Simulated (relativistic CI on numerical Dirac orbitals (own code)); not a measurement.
# Po⁷⁷⁺: computed level list

These numbers are calculated, not measured: Dirac-Coulomb-Breit CI, orbitals from a KLI potential per configuration, model QED (radiative potential, 1s self-energy scaled to tabulated hydrogen-like ionisation energies), unscaled Slater integrals (own radial code, finite nucleus).

Configuration list (outside the closed core 1s2): 2s2.2p3, 2s.2p4, 2p5, 2s2.2p2.3s, 2p4.3s, 2s2.2p2.3p, 2p4.3p, 2p4.3d, 2s2.2p2.3d, 2s.2p3.3s, 2s.2p3.3p, 2s.2p3.3d, 2s2.2p2.4s, 2s2.2p2.4p, 2s2.2p2.4d, 2s2.2p2.4f. Levels of other configurations are missing.

The lowest level is 2s2.2p3 2P°_3/2, with 49 % of that term; Hund's rules for 2s2.2p3 give 4S° with J = 3/2, of which the calculation keeps J, while another term leads.

```
No.  Configuration  Term    J   E (eV)    %  Landé g     jj configuration (%)
  1        2s2.2p3   2P°  3/2      0.0   49    1.296              2p3/2 (100)
  2        2s2.2p3   4S°  3/2   2530.8   55    1.424      2p1/2 2p3/2^2 (100)
  3        2s2.2p3   2D°  5/2   2553.6  100    1.149      2p1/2 2p3/2^2 (100)
  4        2s2.2p3   2P°  1/2   2619.7  100    0.599      2p1/2 2p3/2^2 (100)
  5         2s.2p4    4P  5/2   2959.3   69    1.425         2s 2p3/2^2 (100)
  6         2s.2p4    2S  1/2   3087.8   66    1.960         2s 2p3/2^2 (100)
  7         2s.2p4    2P  3/2   3089.1   53    1.158         2s 2p3/2^2 (100)
  8        2s2.2p3   2P°  3/2   5158.3   50    1.278             2p3/2^3 (99)
  9         2s.2p4    4P  3/2   5525.0   86    1.580   2s 2p1/2 2p3/2^3 (100)
 10         2s.2p4    2D  5/2   5568.7   69    1.271   2s 2p1/2 2p3/2^3 (100)
 11         2s.2p4    2P  1/2   5652.5   65    1.324   2s 2p1/2 2p3/2^3 (100)
 12         2s.2p4    2D  3/2   5658.6   56    0.987   2s 2p1/2 2p3/2^3 (100)
 13            2p5   2P°  3/2   6132.2   99    1.287             2p3/2^3 (99)
 14         2s.2p4    4P  1/2   8208.0   41    1.886         2s 2p3/2^4 (100)
 15            2p5   2P°  1/2   8700.1  100    0.599      2p1/2 2p3/2^4 (100)
 16     2s2.2p2.3s    4P  1/2  11329.3   45    1.980         2p1/2^2 3s (100)
 17     2s2.2p2.3p   2P°  1/2  11459.1   47    0.638      2p1/2^2 3p1/2 (100)
 18     2s2.2p2.3p   2P°  3/2  12222.6   36    1.315      2p1/2^2 3p3/2 (100)
 19     2s2.2p2.3d    2D  3/2  12325.8   43    0.778      2p1/2^2 3d3/2 (100)
 20     2s2.2p2.3d    2D  5/2  12523.0   37    1.182      2p1/2^2 3d5/2 (100)
 21     2s2.2p2.3s    4P  3/2  13882.7   88    1.642     2p1/2 2p3/2 3s (100)
 22     2s2.2p2.3s    2P  1/2  13895.0   67    1.283     2p1/2 2p3/2 3s (100)
 23     2s2.2p2.3s    2D  5/2  13902.2   66    1.290     2p1/2 2p3/2 3s (100)
 24     2s2.2p2.3s    2D  3/2  13910.8   64    0.935     2p1/2 2p3/2 3s (100)
 25     2s2.2p2.3p   4P°  1/2  14010.4   49    1.722  2p1/2 2p3/2 3p1/2 (100)
 26     2s2.2p2.3p   4D°  3/2  14016.4   54    1.112  2p1/2 2p3/2 3p1/2 (100)
 27     2s2.2p2.3p   2F°  5/2  14029.1   50    1.026  2p1/2 2p3/2 3p1/2 (100)
 28     2s2.2p2.3p   2P°  3/2  14085.0   43    1.288   2p1/2 2p3/2 3p1/2 (99)
 29      2s.2p3.3s   4P°  5/2  14262.9   49    1.568         2s 2p3/2 3s (99)
 30      2s.2p3.3s   2P°  3/2  14299.0   35    1.401         2s 2p3/2 3s (99)
 31      2s.2p3.3s   2P°  1/2  14379.4   43    0.821         2s 2p3/2 3s (99)
 32      2s.2p3.3s   2P°  3/2  14391.7   39    1.361         2s 2p3/2 3s (99)
 33      2s.2p3.3p    2D  5/2  14404.3   27    1.305     2s 2p3/2 3p1/2 (100)
 34      2s.2p3.3p    4P  3/2  14404.4   30    1.632     2s 2p3/2 3p1/2 (100)
 35      2s.2p3.3p    2P  1/2  14509.3   36    1.258     2s 2p3/2 3p1/2 (100)
 36      2s.2p3.3p    2D  3/2  14510.6   36    0.954     2s 2p3/2 3p1/2 (100)
 37     2s2.2p2.3p   4D°  5/2  14763.2   52    1.398  2p1/2 2p3/2 3p3/2 (100)
 38     2s2.2p2.3p   2P°  1/2  14768.0   37    1.546  2p1/2 2p3/2 3p3/2 (100)
 39     2s2.2p2.3p   2D°  3/2  14773.3   53    1.101  2p1/2 2p3/2 3p3/2 (100)
 40     2s2.2p2.3p   2F°  7/2  14778.9   66    1.203  2p1/2 2p3/2 3p3/2 (100)
 41     2s2.2p2.3p   4S°  3/2  14805.4   34    1.410  2p1/2 2p3/2 3p3/2 (100)
 42     2s2.2p2.3p   2D°  5/2  14814.3   67    1.162  2p1/2 2p3/2 3p3/2 (100)
 43     2s2.2p2.3p   2P°  1/2  14843.0   87    0.606  2p1/2 2p3/2 3p3/2 (100)
 44     2s2.2p2.3d    4F  3/2  14883.3   43    0.915  2p1/2 2p3/2 3d3/2 (100)
 45     2s2.2p2.3d    4F  5/2  14883.9   52    0.944  2p1/2 2p3/2 3d3/2 (100)
 46     2s2.2p2.3d    4D  1/2  14891.7   78    0.261  2p1/2 2p3/2 3d3/2 (100)
 47     2s2.2p2.3d    2G  7/2  14900.9   56    0.983   2p1/2 2p3/2 3d3/2 (99)
 48     2s2.2p2.3d    2D  5/2  14918.3   38    1.105   2p1/2 2p3/2 3d3/2 (99)
 49     2s2.2p2.3d    2D  3/2  14924.1   47    1.089  2p1/2 2p3/2 3d3/2 (100)
 50     2s2.2p2.3d    2P  1/2  14936.1   40    1.547  2p1/2 2p3/2 3d3/2 (100)
 51     2s2.2p2.3d    4D  7/2  15059.6   46    1.290   2p1/2 2p3/2 3d5/2 (97)
 52     2s2.2p2.3d    2G  9/2  15080.2   65    1.154  2p1/2 2p3/2 3d5/2 (100)
 53     2s2.2p2.3d    2P  3/2  15081.5   42    1.308   2p1/2 2p3/2 3d5/2 (99)
 54     2s2.2p2.3d    2F  5/2  15084.3   44    1.119  2p1/2 2p3/2 3d5/2 (100)
 55     2s2.2p2.3d    2D  5/2  15101.1   55    1.252   2p1/2 2p3/2 3d5/2 (98)
 56     2s2.2p2.3d    2F  7/2  15110.1   70    1.120   2p1/2 2p3/2 3d5/2 (98)
 57     2s2.2p2.3d    2D  3/2  15120.0   57    0.955   2p1/2 2p3/2 3d5/2 (98)
 58     2s2.2p2.3d    2P  1/2  15125.4   55    1.243   2p1/2 2p3/2 3d5/2 (99)
 59      2s.2p3.3p    4D  7/2  15147.6   49    1.396      2s 2p3/2 3p3/2 (96)
 60      2s.2p3.3p    2P  3/2  15159.3   31    1.470      2s 2p3/2 3p3/2 (97)
 61      2s.2p3.3p    4P  5/2  15181.3   38    1.384      2s 2p3/2 3p3/2 (98)
 62      2s.2p3.3p    2P  1/2  15186.3   41    1.357     2s 2p3/2 3p3/2 (100)
 63      2s.2p3.3p    2D  5/2  15261.7   34    1.251      2s 2p3/2 3p3/2 (99)
 64      2s.2p3.3d   4D°  5/2  15263.4   30    1.216     2s 2p3/2 3d3/2 (100)
 65      2s.2p3.3d   4D°  3/2  15270.3   30    1.312     2s 2p3/2 3d3/2 (100)
 66      2s.2p3.3d   2F°  7/2  15273.3   27    1.190      2s 2p3/2 3d3/2 (99)
 67      2s.2p3.3d   4P°  1/2  15277.0   47    2.157     2s 2p3/2 3d3/2 (100)
 68      2s.2p3.3p    2P  3/2  15283.9   38    1.217      2s 2p3/2 3p3/2 (99)
 69      2s.2p3.3p    4P  1/2  15289.8   38    1.726      2s 2p3/2 3p3/2 (99)
 70      2s.2p3.3d   2D°  3/2  15371.2   39    0.894      2s 2p3/2 3d3/2 (97)
```

Energies count from the lowest computed level; ° marks odd parity. Filled j subshells are mostly left out of the jj labels.

The mean weight of the leading LS term, summed over parents, in these 70 levels is 52 %, and that of the leading jj configuration (from the same eigenvectors) 99 %, so the LS labels are nominal.

At this charge energies of transitions that change n are usually good to better than 1 %, and those within a shell (Δn = 0) to a few per cent.

LS names give the leading component of a level, which can be under half, so a name can repeat, a term be missing and a line seem to break the LS rules.

The calculation behind this needed 0.75 s (wall time) on one thread (processor not recorded).
